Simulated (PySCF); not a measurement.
# A series of related molecules

Computed, not measured: PySCF 2.14.0, TDA wB97X-D/aug-cc-pVDZ excited states, vertical, gas phase. Geometry: PBE0-D3(BJ)/def2-SVP.

Each molecule in one low-energy conformer.

How does the vertical S1–T1 gap change along this series?
- CS(=O)(=O)c1ccccn1 (H on C replaced by SO2CH3)
- CC(C)c1ccccn1 (H on C replaced by iPr)
- COCc1ccccn1 (H on C replaced by CH2OCH3)


```csv
molecule,S1 (eV),S1 from,f(S1),T1 (eV),T1 from,S1 − T1 (eV),S0–T1 spin-orbit coupling (cm⁻¹),S1–T1 spin-orbit coupling (cm⁻¹)
CS(=O)(=O)c1ccccn1,5.03,HOMO→LUMO,0.006,4.28,HOMO−1→LUMO / HOMO−1→LUMO+1,0.75,2.45,4.61
CC(C)c1ccccn1,5.08,HOMO−1→LUMO+1,0.006,4.36,HOMO→LUMO+4,0.72,0.12,5.33
COCc1ccccn1,5.14,HOMO−1→LUMO,0.006,4.32,HOMO→LUMO+2,0.82,0.34,4.80
```
The vertical S1–T1 gap is lowest for CC(C)c1ccccn1 and highest for COCc1ccccn1.

Cost: 3 timed runs behind this (inputs of 17 to 20 atoms) took 53 s to 1.9 min of wall time each, on one thread of AMD EPYC 9R45 or Arm Neoverse V2. The hosts were shared with other jobs, which can slow a run.
